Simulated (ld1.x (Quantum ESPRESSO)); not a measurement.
cerium (Ce): PAW pseudisation with Wu–Cohen, scalar-relativistic reference atom.

cerium (Ce), PAW, made with ld1.x (Quantum ESPRESSO) 7.5 (Wu–Cohen, scalar-relativistic). Core [Kr] 4d10, reference 4f0.5 5s2 5p6 5d1.5 6s2 6p0. Waves: 5s (bound): rcut 2.20, rcutus 2.80 bohr; 6s (bound): rcut 2.20, rcutus 2.80 bohr; 5p (bound): rcut 2.80, rcutus 2.95 bohr; 6p (bound, empty): rcut 2.80, rcutus 2.95 bohr; 5d (bound): rcut 2.45, rcutus 2.75 bohr; 5d channel at 4.3 Ry: rcut 2.45, rcutus 2.75 bohr; 4f (bound): rcut 1.00, rcutus 1.20 bohr; 4f channel at 0.4 Ry: rcut 1.00, rcutus 1.20 bohr. Local part: all-electron potential smoothed inside 2.40 bohr (lloc = -1). Core correction: a·sin(br)/r model core, default radius (ld1.x builds one for every PAW set, though the input has nlcc=.false.). Augmentation charge: BESSEL, radius 1.05 bohr.

All-electron outer shells of the reference configuration (Wu–Cohen, scalar-relativistic, ld1.x):

```csv
shell,level (eV),outermost node (bohr),outermost maximum (bohr)
4p,-214.85,0.33,0.62
4d,-114.14,0.31,0.66
5s,-42.25,0.75,1.35
5p,-24.49,0.80,1.53
4f,-8.32,–,0.70
6s,-3.91,1.79,3.63
5d,-3.57,0.91,2.10
6p,-1.35,2.12,4.72
```

Problem. Does the generator finish with these settings?

Solution. Yes, a potential is produced and its reference levels are reproduced.

Problem. Is the overlap operator S = 1 + Σ q|β⟩⟨β| positive definite (Bessel basis up to 400 Ry)?

Solution. No: its lowest eigenvalue is -0.186, in the p channel, so the generalised eigenproblem breaks down once the basis is large enough.

Test run stopped at test 1 of 7 (negative rho).

The ghost test of this file was not conclusive. Its overlap operator is not positive definite in a basis up to 400 Ry (lowest eigenvalue p -0.19), so the file is unfit for use: the generalised eigenproblem breaks down once the basis is large enough, and its test numbers describe a broken file.

The calculation behind this needed 2.2 s (wall time) on one thread (processor not recorded).
